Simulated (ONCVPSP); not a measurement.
Transferability test, ONCV potential for gallium (Ga)

```json
{
  "Element": "gallium",
  "Generator": "ONCVPSP 4.0.1",
  "Type": "optimised norm-conserving Vanderbilt (ONCV)",
  "Functional": "PBE",
  "Relativity": "scalar-relativistic",
  "Frozen core": "[Ar]",
  "Valence charge": "13",
  "Reference configuration": "3d10 4s2 4p1",
  "Partial waves": "4s: rc 2.10 bohr, ncon 4, nbas 7, qcut 3.8 1/bohr, 2 projectors, debl 1.3 Ha; 4p: rc 2.30 bohr, ncon 4, nbas 8, qcut 3.2 1/bohr, 2 projectors, debl 3.1 Ha; 3d: rc 0.90 bohr, ncon 4, nbas 9, qcut 15.4 1/bohr, local",
  "Local potential": "the d channel",
  "Core correction": "Teter function, fcfact 5, rcfact 1"
}
```

Energies are relative to the spin-unpolarised reference configuration 3d10 4s2 4p1; without spin polarisation the order of configurations can differ from experiment. Not all tests gave a result: 1 of 4 tests not solved or not reliable.

```
valence configuration  charge  ΔE all-electron (eV)  error AE − PS (meV)
         3d10 4s2 4p0      +1                 5.688                 -0.8
         3d10 4s1 4p0      +2                26.817                 +3.7
         3d10 4s1 4p2       0                 6.538                 +1.5
```

Note: ghosts flagged at negative energy: s at -455.8 eV, p at -80.1 eV; no localised positive-energy state flagged. A true bound ghost makes a file unfit for plane-wave use.

Timing: the ONCVPSP run behind this took 4.7 s of wall time on one thread (processor not recorded).
